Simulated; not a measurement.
Two isomers of CH8O2Si2: A = `C[SiH](O)O[SiH3]`, B = `OC([SiH3])O[SiH3]`.

Isolated molecules relaxed with PBE0-D4/def2-TZVP; ΔE leaves out vibrations. CCSD(T)/CBS is the MP2 limit (def2-TZVPP, def2-QZVPP) plus CCSD(T) − MP2 in def2-TZVPP, frozen cores. DFT in def2-TZVPP. B3LYP here is the variant with VWN-RPA as its local correlation; programs differ in this. Each species was taken in one conformer, which may not be the lowest.

(1) Which is lower in electronic energy at CCSD(T)/CBS, and by how much? (Estimate.)

(2) Give E(B) − E(A) in kJ/mol with MP2/def2-TZVPP, CCSD(T)/def2-TZVPP, r2SCAN-D4, B3LYP-D4, B2PLYP, B3LYP, PBE0-D4. (Best estimate.)

Largest T1 diagnostic: 0.013.

Answers

(1) The program gave: A, by 402.9 kJ/mol.

(2) Computed: MP2/def2-TZVPP 411.8, CCSD(T)/def2-TZVPP 395.3, r2SCAN-D4 395.5, B3LYP-D4 390.0, B2PLYP 399.3, B3LYP 390.2, PBE0-D4 383.1. None reverses the order clearly.

From PBE to PBE0 (25 % exact exchange), in def2-TZVPP and without D4, E(B) − E(A) moves by +16.5 kJ/mol.

Wall times of runs on species here: CCSD(T)/def2-TZVPP single point (2 runs), 6.5 s to 5.6 min each. They ran on 2 to 4 threads of AMD EPYC 7R13 or Arm Neoverse V1, plus one NVIDIA H100 GPU for one of the runs. Shared hosts and GPUs; development build.
